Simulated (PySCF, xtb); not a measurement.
C₃H₂F₂O₂, SMILES FC1(F)OC(=C)O1.

Harmonic wavenumbers (cm⁻¹) from xtb with GFN2-xTB at its own minimum, in rising order: 102, 301, 345, 420, 453, 553, 622, 672, 699, 835, 893, 896, 1022, 1042, 1085, 1205, 1217, 1325, 1827, 3150, 3196.

**Question.** What does PBE-D3(BJ)/def2-SVP (PySCF 2.14.0) give at its own minimum? (An estimate is asked for; the answer gives what the named calculation found.)

**Answer.** 122, 321, 350, 457, 518, 580, 654, 660, 719, 734, 866, 887, 954, 1030, 1239, 1244, 1298, 1339, 1793, 3132, 3244. Paired by order, the mean absolute difference is 40 cm⁻¹ and the zero-point energies are 31.3 and 31.7 kcal/mol.
